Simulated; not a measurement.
Db II, configuration [Rn] 5f14 6d2 7s2. All-electron calculation, Dirac Kohn-Sham, Slater X-alpha with alpha = 0.986, spin-unpolarised, spherical densities, finite nucleus; open shells fill j = l - 1/2 first; Fermi nuclear charge, rms radius 5.96 fm (estimated from 0.836 A^(1/3) + 0.57 fm). Program: a radial shooting solver on a logarithmic mesh with Libxc functionals.

Unscreened Slater integrals over Kohn-Sham orbitals (cm^-1). Large and small components are both included. Empty in this configuration: 6d5/2.

integral          value
F0(6d3/2,6d3/2)   96691
F2(6d3/2,6d3/2)   50881
F0(6d3/2,7s1/2)   79721
G2(6d3/2,7s1/2)   28415
F0(6d3/2,5f7/2)  121420
F2(6d3/2,5f7/2)   36638
G3(6d3/2,5f7/2)   13157
G5(6d3/2,5f7/2)   10192
F0(6d3/2,5f5/2)  121810
F2(6d3/2,5f5/2)   35708
G1(6d3/2,5f5/2)   14868
G3(6d3/2,5f5/2)   12238
F0(6d3/2,6d5/2)   93494
F2(6d3/2,6d5/2)   49003
G2(6d3/2,6d5/2)   48811
G4(6d3/2,6d5/2)   32331
F0(7s1/2,7s1/2)   71251
F0(7s1/2,5f7/2)   90469
G3(7s1/2,5f7/2)  4308.1
F0(7s1/2,5f5/2)   90659
G3(7s1/2,5f5/2)  4127.2
F0(7s1/2,6d5/2)   78172
G2(7s1/2,6d5/2)   31005
F0(5f7/2,5f7/2)  225410
F2(5f7/2,5f7/2)  113300
F4(5f7/2,5f7/2)   74726
F6(5f7/2,5f7/2)   55188
F0(5f7/2,5f5/2)  228380
F2(5f7/2,5f5/2)  114800
F4(5f7/2,5f5/2)   75746
G2(5f7/2,5f5/2)  114530
G4(5f7/2,5f5/2)   75601
G6(5f7/2,5f5/2)   55857
F0(5f7/2,6d5/2)  114690
F2(5f7/2,6d5/2)   32321
F4(5f7/2,6d5/2)   15879
G1(5f7/2,6d5/2)   12966
G3(5f7/2,6d5/2)   10745
G5(5f7/2,6d5/2)  8393.0
F0(5f5/2,5f5/2)  231470
F2(5f5/2,5f5/2)  116460
F4(5f5/2,5f5/2)   76908
F0(5f5/2,6d5/2)  115020
F2(5f5/2,6d5/2)   31451
F4(5f5/2,6d5/2)   15217
G1(5f5/2,6d5/2)   11755
G3(5f5/2,6d5/2)  9965.2
G5(5f5/2,6d5/2)  7842.9
F0(6d5/2,6d5/2)   90635
F2(6d5/2,6d5/2)   47616
F4(6d5/2,6d5/2)   31498

The run behind this took 0.25 s (wall time) on one thread (processor not recorded).
